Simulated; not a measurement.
Species: B I. Configuration: [He] 2s2 2p1 (the NIST ground configuration). Calculated with a radial shooting solver on a logarithmic mesh with Libxc functionals: Dirac Kohn-Sham, LDA (Slater exchange, Perdew-Wang correlation), spin-unpolarised, spherical densities, point nucleus; open shells are shared between the two j in proportion to 2j + 1.

X-ray form factor f0, the Fourier transform of the density (f0(0) = 5):

sin(theta)/lambda (1/angstrom),f0 (electrons)
0.05,4.716
0.1,4.044
0.15,3.306
0.2,2.699
0.25,2.268
0.3,1.984
0.4,1.679
0.5,1.519
0.6,1.390
0.8,1.133
1,0.886
1.25,0.634
1.5,0.449
2,0.229

Timing: the run behind this took 0.05 s of wall time on one thread (processor not recorded).
